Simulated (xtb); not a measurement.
In(H)(vinyl)(OMe) (C₃H₇InO), SMILES C=[CH][InH][O]C. All values are semi-empirical tight-binding results from xtb (GFN2-xTB unless named), good for trends rather than for accurate numbers. Geometry: GFN2-xTB. The structure was generated by enumeration; whether it is a known compound was not checked. The values are those of a single conformer.

For metal compounds this method's bond lengths and energies can be far off.

| Quantity | Value |
|---|---|
| orbital gap | 3.38 eV |
| zero-point energy | 52.2 kcal/mol |
| G − E(el) at 298.15 K (modified RRHO) | 30.0 kcal/mol |
